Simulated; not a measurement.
Reaction (redistribution): `CB([SiH3])Cl` + `FCOBO[SiH3]` → `[SiH3]OBO[SiH3]` + `CB(Cl)CF`

Gas-phase electronic energies from the program, PBE0-D4/def2-TZVP geometries. CCSD(T)/CBS is the MP2 limit (def2-TZVPP, def2-QZVPP) plus CCSD(T) − MP2 in def2-TZVPP, frozen cores. DFT in def2-TZVPP. One conformer a species, not always the lowest.

```tsv
level	ΔE (kJ/mol)
revPBE-D4	-141.5
PBE-QIDH	-159.5
r2SCAN	-157.9
CCSD(T)/def2-TZVPP	-159.2
SCS-MP2/def2-QZVPP	-171.9
HF/CBS(def2)	-176.1
MP2/CBS(def2)	-173.9
CCSD/CBS(def2)	-166.8
```

Problem. What does CCSD(T)/CBS give? (An estimate is asked.)

Solution. The program gave: -163.4 kJ/mol. The listed levels differ from it by 21.9, 3.9, 5.5, 4.2, -8.5, -12.7, -10.5, -3.4 kJ/mol.

Largest T1 diagnostic among the species: 0.013.

In def2-TZVPP, CCSD(T) changes the Hartree–Fock value by +14.9 kJ/mol (the triples alone add +3.4 kJ/mol) and MP2 changes it by +4.4 kJ/mol. From PBE to PBE0 (25 % exact exchange), in def2-TZVPP and without D4, ΔE moves by −8.0 kJ/mol.

CCSD(T)/CBS has its own doubt, a few kJ/mol and more with outer-core shells, so smaller differences from it don't rank the levels.

Wall-clock times of runs on species here (10 to 12 atoms): revPBE-D4/def2-TZVPP single point (4 runs), 1.4 to 4.1 s each; CCSD(T)/def2-TZVPP single point (4 runs), 86 s to 5.8 min each. They ran on 2 to 4 threads of various Arm Neoverse and Intel Xeon processors (where recorded). Some hosts were shared with other jobs. The program was a development build.
